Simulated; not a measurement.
Ligand exchange: C2H3F + InH2I → C2H3I + InH2F

Species: C2H3F `C=CF`, singlet; InH2I `[InH2][I]`, singlet; C2H3I (vinyl iodide) `C=CI`, singlet; InH2F `[F][InH2]`, singlet. The partners trade F for I: C–F and In–I bonds give way to C–I and In–F.

Shapes, held fixed at every level: PBE0-D4/def2-TZVP. Programs: an electronic-structure code. The zero-point and thermal change to 298 K, harmonic and unscaled (PBE0-D4/def2-TZVP), is -3.6 kJ/mol.

```tsv
level	kind	ΔH(298 K) (kJ/mol)	less CCSD(T)/def2-TZVPP	core time (sum over the molecules)
HF/def2-TZVPP	Hartree–Fock	+81.6	+33.8	–
r2SCAN-D4/def2-TZVPP	meta-GGA	+54.5	+6.7	22 s
B3LYP-D4/def2-TZVPP	global hybrid	+51.1	+3.3	15 s
PBE0-D4/def2-TZVPP	global hybrid	+61.1	+13.3	12 s
wB97M-V/def2-TZVPP	range-separated hybrid	+55.9	+8.1	44 s
CCSD(T)/def2-SVP	coupled cluster or CI	+71.7	+23.9	11 s
CCSD/def2-TZVPP	coupled cluster or CI	+52.6	+4.8	–
CCSD(T)/def2-TZVPP	coupled cluster or CI	+47.8	0.0	2.3 min
```

The highest level, CCSD(T)/def2-TZVPP, gives ΔH(298 K) = +47.8 kJ/mol; the levels span +47.8 to +81.6. The column of differences is taken from that level and isn't an error. No measured value is set beside it here. For atoms past krypton def2 sets carry core potentials with scalar relativity. Correlated rows may include outer-core shells of I, In, which these sets cover unevenly. Core time is wall time times threads, on shared x86 and Arm servers, and rough.

Cost: 22 timed runs behind this (inputs of 4 to 6 atoms) needed 0.65 to 34 s of wall time each (median 2.4 s), on 2 to 4 threads of Arm Neoverse V1 (where recorded). Some hosts were shared with other jobs. The program was a development build.
